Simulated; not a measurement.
The numbers below are computed, except where a source is named.
Lv, configuration [Rn] 5f14 6d8 7s2 7p6 (a chosen configuration; the ground configuration is not known).

Code: a radial shooting solver on a logarithmic mesh with Libxc functionals. Model: Dirac Kohn-Sham, BLYP, spin-unpolarised, spherical densities, point nucleus; open shells are shared between the two j in proportion to 2j + 1.

Energy parts (eV):
total: -1429035.90
kinetic: 2220807.06
electron-nucleus: -4127820.07
Hartree: 498779.04
exchange-correlation: -20801.93

Orbitals (lengths in bohr, moments of r in powers of bohr; r(max) is where P^2 peaks):
| orbital | occ. | eigenvalue (eV) | r(max) | <r^2> | <r> | small-component weight |
|---|---|---|---|---|---|---|
| 1s1/2 | 2 | -213608.9 | 0.004630 | 0.0001205 | 0.009004 | 2.31e-01 |
| 2s1/2 | 2 | -44255.70 | 0.03182 | 0.001705 | 0.03702 | 5.75e-02 |
| 2p1/2 | 2 | -42852.69 | 0.02022 | 0.001087 | 0.02852 | 5.76e-02 |
| 2p3/2 | 4 | -29399.47 | 0.03315 | 0.002243 | 0.04282 | 4.19e-02 |
| 3s1/2 | 2 | -11956.70 | 0.09267 | 0.01145 | 0.09916 | 2.02e-02 |
| 3p1/2 | 2 | -11350.37 | 0.08424 | 0.01001 | 0.09169 | 2.01e-02 |
| 3p3/2 | 4 | -8071.587 | 0.1092 | 0.01604 | 0.1172 | 1.54e-02 |
| 3d3/2 | 4 | -7262.543 | 0.08222 | 0.01168 | 0.09966 | 1.53e-02 |
| 3d5/2 | 6 | -6736.530 | 0.08810 | 0.01318 | 0.1064 | 1.44e-02 |
| 4s1/2 | 2 | -3489.611 | 0.2060 | 0.05162 | 0.2132 | 7.92e-03 |
| 4p1/2 | 2 | -3205.786 | 0.2008 | 0.05016 | 0.2092 | 7.80e-03 |
| 4p3/2 | 4 | -2260.106 | 0.2461 | 0.07416 | 0.2553 | 5.99e-03 |
| 4d3/2 | 4 | -1863.262 | 0.2321 | 0.06991 | 0.2463 | 5.75e-03 |
| 4d5/2 | 6 | -1718.933 | 0.2432 | 0.07651 | 0.2580 | 5.40e-03 |
| 4f5/2 | 6 | -1199.606 | 0.1977 | 0.06467 | 0.2369 | 5.04e-03 |
| 4f7/2 | 8 | -1156.644 | 0.2024 | 0.06753 | 0.2424 | 4.90e-03 |
| 5s1/2 | 2 | -951.2795 | 0.4089 | 0.1973 | 0.4196 | 3.07e-03 |
| 5p1/2 | 2 | -825.4501 | 0.4127 | 0.2045 | 0.4263 | 2.94e-03 |
| 5p3/2 | 4 | -547.3199 | 0.4964 | 0.2975 | 0.5148 | 2.19e-03 |
| 5d3/2 | 4 | -377.2834 | 0.5099 | 0.3300 | 0.5398 | 1.95e-03 |
| 5d5/2 | 6 | -339.5106 | 0.5323 | 0.3610 | 0.5648 | 1.81e-03 |
| 5f5/2 | 6 | -136.4750 | 0.5621 | 0.4646 | 0.6342 | 1.38e-03 |
| 5f7/2 | 8 | -127.9421 | 0.5738 | 0.4863 | 0.6489 | 1.33e-03 |
| 6s1/2 | 2 | -200.1595 | 0.7973 | 0.7791 | 0.8367 | 9.79e-04 |
| 6p1/2 | 2 | -153.1049 | 0.8334 | 0.8762 | 0.8859 | 8.73e-04 |
| 6p3/2 | 4 | -88.7519 | 1.020 | 1.347 | 1.099 | 5.86e-04 |
| 6d3/2 | 3.2 | -35.2970 | 1.170 | 1.988 | 1.326 | 4.00e-04 |
| 6d5/2 | 4.8 | -29.3253 | 1.233 | 2.247 | 1.408 | 3.56e-04 |
| 7s1/2 | 2 | -25.3095 | 1.694 | 3.943 | 1.878 | 2.09e-04 |
| 7p1/2 | 2 | -13.3598 | 1.904 | 5.443 | 2.194 | 1.50e-04 |
| 7p3/2 | 4 | -5.2975 | 2.538 | 10.78 | 3.067 | 7.30e-05 |

The highest occupied level is 7p3/2 at -5.298 eV. The density falls to 0.001 e/bohr^3 at r = 4.96 bohr.

Run time: the calculation behind this needed 0.37 s (wall time) on one thread (processor not recorded).
